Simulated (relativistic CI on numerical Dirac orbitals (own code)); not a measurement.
# Forbidden transitions in Db56+

These numbers are calculated, not measured: Dirac-Coulomb-Breit CI, KLI orbitals optimised for each configuration, a model potential for QED, unscaled Slater integrals (own radial code, finite nucleus).

Configurations in the expansion (outside the closed core [Ar] 3d10): 4s²4p⁶4d¹⁰4f³, 4s²4p⁶4d⁹4f⁴, 4s²4p⁵4d¹⁰4f⁴, 4s²4p⁶4d¹⁰4f²5s, 4s²4p⁶4d¹⁰4f²5p, 4s²4p⁶4d¹⁰4f5s², 4s4p⁶4d¹⁰4f⁴, 4s²4p⁶4d⁹4f³5s, 4s²4p⁶4d¹⁰4f5s5p, 4s²4p⁶4d¹⁰4f²5d, 4s²4p⁶4d⁹4f²5s², 4s²4p⁶4d¹⁰4f²6s, 4s4p⁶4d¹⁰4f²5s². Levels of other configurations are missing.

```csv
λ vac (nm),Lower,Upper,Type,A (s⁻¹),log gf
25.273,4s²4p⁶4d¹⁰4f³ ⁴I°9/2 [1],4s²4p⁶4d¹⁰4f³ ²H°9/2 [16],M1,4.21e+03,-6.39
26.015,4s²4p⁶4d¹⁰4f³ ⁴G°5/2 [3],4s²4p⁶4d¹⁰4f³ ⁴D°7/2 [18],M1,2.48e+04,-5.70
27.320,4s²4p⁶4d¹⁰4f³ ⁴I°9/2 [1],4s²4p⁶4d¹⁰4f³ ²I°11/2 [15],M1,9.74e+03,-5.88
28.236,4s²4p⁶4d¹⁰4f³ ⁴I°11/2 [4],4s²4p⁶4d¹⁰4f³ ⁴G°9/2 [25],M1,2.22e+04,-5.58
29.231,4s²4p⁶4d¹⁰4f³ ⁴I°9/2 [1],4s²4p⁶4d¹⁰4f³ ⁴G°7/2 [11],M1,6.00e+03,-6.21
31.762,4s²4p⁶4d¹⁰4f³ ⁴I°11/2 [4],4s²4p⁶4d¹⁰4f³ ²H°11/2 [21],M1,6.22e+04,-4.95
32.736,4s²4p⁶4d¹⁰4f³ ⁴I°9/2 [1],4s²4p⁶4d¹⁰4f³ ²G°7/2 [8],M1,5.25e+04,-5.17
32.948,4s²4p⁶4d¹⁰4f³ ⁴I°11/2 [4],4s²4p⁶4d¹⁰4f³ ²H°9/2 [19],M1,5.06e+04,-5.08
34.902,4s²4p⁶4d¹⁰4f³ ²D°3/2 [2],4s²4p⁶4d¹⁰4f³ ⁴D°1/2 [13],M1,1.66e+05,-5.22
34.919,4s²4p⁶4d¹⁰4f³ ²D°3/2 [2],4s²4p⁶4d¹⁰4f³ ⁴D°5/2 [12],M1,9.47e+04,-4.98
35.408,4s²4p⁶4d¹⁰4f³ ⁴F°5/2 [7],4s²4p⁶4d¹⁰4f³ ²D°5/2 [24],M1,3.40e+04,-5.42
35.527,4s²4p⁶4d¹⁰4f³ ²G°7/2 [8],4s²4p⁶4d¹⁰4f³ ⁴G°9/2 [25],M1,3.07e+04,-5.24
35.801,4s²4p⁶4d¹⁰4f³ ²G°7/2 [8],4s²4p⁶4d¹⁰4f³ ²D°5/2 [24],M1,8.30e+04,-5.02
35.806,4s²4p⁶4d¹⁰4f³ ⁴S°3/2 [9],4s²4p⁶4d¹⁰4f³ ²D°5/2 [24],M1,9.25e+04,-4.97
36.262,4s²4p⁶4d¹⁰4f³ ²G°9/2 [5],4s²4p⁶4d¹⁰4f³ ²H°11/2 [21],M1,1.74e+05,-4.38
36.783,4s²4p⁶4d¹⁰4f³ ⁴I°9/2 [1],4s²4p⁶4d¹⁰4f³ ²G°9/2 [5],M1,2.17e+05,-4.36
37.816,4s²4p⁶4d¹⁰4f³ ²G°9/2 [5],4s²4p⁶4d¹⁰4f³ ²H°9/2 [19],M1,3.17e+05,-4.17
38.011,4s²4p⁶4d¹⁰4f³ ⁴I°11/2 [4],4s²4p⁶4d¹⁰4f³ ⁴I°13/2 [17],M1,5.22e+05,-3.80
38.533,4s²4p⁶4d¹⁰4f³ ⁴F°5/2 [7],4s²4p⁶4d¹⁰4f³ ⁴S°3/2 [23],M1,5.20e+04,-5.33
39.005,4s²4p⁶4d¹⁰4f³ ⁴S°3/2 [9],4s²4p⁶4d¹⁰4f³ ⁴S°3/2 [23],M1,3.56e+05,-4.49
40.215,4s²4p⁶4d¹⁰4f³ ⁴F°5/2 [7],4s²4p⁶4d¹⁰4f³ ⁴F°7/2 [22],M1,2.71e+05,-4.28
40.271,4s²4p⁶4d¹⁰4f³ ²K°13/2 [6],4s²4p⁶4d¹⁰4f³ ²H°11/2 [21],M1,2.00e+04,-5.23
40.608,4s²4p⁶4d¹⁰4f³ ²K°13/2 [6],4s²4p⁶4d¹⁰4f³ ⁴I°15/2 [20],M1,1.40e+05,-4.26
40.722,4s²4p⁶4d¹⁰4f³ ²G°7/2 [8],4s²4p⁶4d¹⁰4f³ ⁴F°7/2 [22],M1,9.85e+04,-4.71
40.842,4s²4p⁶4d¹⁰4f³ ⁴G°7/2 [11],4s²4p⁶4d¹⁰4f³ ⁴G°9/2 [25],M1,2.90e+05,-4.14
41.204,4s²4p⁶4d¹⁰4f³ ⁴G°7/2 [11],4s²4p⁶4d¹⁰4f³ ²D°5/2 [24],M1,3.90e+04,-5.23
41.878,4s²4p⁶4d¹⁰4f³ ²I°11/2 [15],4s²4p⁶4d¹⁰4f³ ²I°11/2 [26],M1,1.49e+05,-4.33
42.166,4s²4p⁶4d¹⁰4f³ ⁴G°5/2 [3],4s²4p⁶4d¹⁰4f³ ⁴D°3/2 [14],M1,7.74e+04,-5.08
42.368,4s²4p⁶4d¹⁰4f³ ⁴G°5/2 [3],4s²4p⁶4d¹⁰4f³ ⁴D°5/2 [12],M1,1.35e+05,-4.66
42.957,4s²4p⁶4d¹⁰4f³ ⁴I°9/2 [1],4s²4p⁶4d¹⁰4f³ ⁴I°11/2 [4],M1,3.61e+05,-3.92
43.323,4s²4p⁶4d¹⁰4f³ ²G°7/2 [8],4s²4p⁶4d¹⁰4f³ ²H°9/2 [19],M1,1.05e+05,-4.53
43.884,4s²4p⁶4d¹⁰4f³ ²D°3/2 [2],4s²4p⁶4d¹⁰4f³ ⁴S°3/2 [9],M1,1.75e+05,-4.69
44.497,4s²4p⁶4d¹⁰4f³ ²D°3/2 [2],4s²4p⁶4d¹⁰4f³ ⁴F°5/2 [7],M1,1.80e+05,-4.49
45.527,4s²4p⁶4d¹⁰4f³ ⁴D°3/2 [14],4s²4p⁶4d¹⁰4f³ ²D°5/2 [24],M1,2.72e+04,-5.30
46.704,4s²4p⁶4d¹⁰4f³ ⁴G°5/2 [3],4s²4p⁶4d¹⁰4f³ ⁴G°7/2 [11],M1,2.35e+05,-4.21
47.335,4s²4p⁶4d¹⁰4f³ ²L°15/2 [10],4s²4p⁶4d¹⁰4f³ ⁴I°15/2 [20],M1,1.19e+05,-4.19
47.618,4s²4p⁶4d¹⁰4f³ ⁴F°5/2 [7],4s²4p⁶4d¹⁰4f³ ⁴D°7/2 [18],M1,2.29e+04,-5.21
47.816,4s²4p⁶4d¹⁰4f³ ²H°9/2 [16],4s²4p⁶4d¹⁰4f³ ²I°11/2 [26],M1,4.93e+04,-4.69
47.861,4s²4p⁶4d¹⁰4f³ ⁴G°7/2 [11],4s²4p⁶4d¹⁰4f³ ⁴F°7/2 [22],M1,3.27e+04,-5.05
50.537,4s²4p⁶4d¹⁰4f³ ⁴D°5/2 [12],4s²4p⁶4d¹⁰4f³ ⁴S°3/2 [23],M1,2.47e+04,-5.42
50.874,4s²4p⁶4d¹⁰4f³ ²K°13/2 [6],4s²4p⁶4d¹⁰4f³ ⁴I°13/2 [17],M1,5.01e+04,-4.57
52.284,4s²4p⁶4d¹⁰4f³ ²H°9/2 [16],4s²4p⁶4d¹⁰4f³ ⁴G°9/2 [25],M1,6.70e+04,-4.56
55.067,4s²4p⁶4d¹⁰4f³ ²I°11/2 [15],4s²4p⁶4d¹⁰4f³ ²H°11/2 [21],M1,1.25e+04,-5.17
57.345,4s²4p⁶4d¹⁰4f³ ⁴G°5/2 [3],4s²4p⁶4d¹⁰4f³ ⁴F°5/2 [7],M1,1.72e+04,-5.29
67.403,4s²4p⁶4d¹⁰4f³ ⁴D°5/2 [12],4s²4p⁶4d¹⁰4f³ ⁴D°7/2 [18],M1,1.72e+04,-5.03
```

Terms are leading LS components. Brackets give the number of a level in order of energy, since labels repeat. The list gives strong lines, with weight on those to low levels, among the lowest 200 of 2977 levels, so that lines to higher ones, which can be the strongest, are missing. Levels whose partners in the same complex of configurations lie outside the list can be far off, and so can their lines. Rates are taken at the computed energies, electric ones in the length gauge.

At this charge energies of transitions that change n are usually good to better than 1 %, and those within a shell (Δn = 0) to a few per cent.

Question: From the table, what is the radiative lifetime of 4s²4p⁶4d¹⁰4f³ ²D°5/2?

Answer: The listed rates from this level add up to about 2.76e+05 s⁻¹, 99 % of its decay; with all channels τ = 3.59e-06 s.

LS names give the leading component of a level, which can be under half, so a name can repeat, a term be missing and a line seem to break the LS rules.

Cost: the run behind this needed 1.4 s of wall time on one thread (processor not recorded).
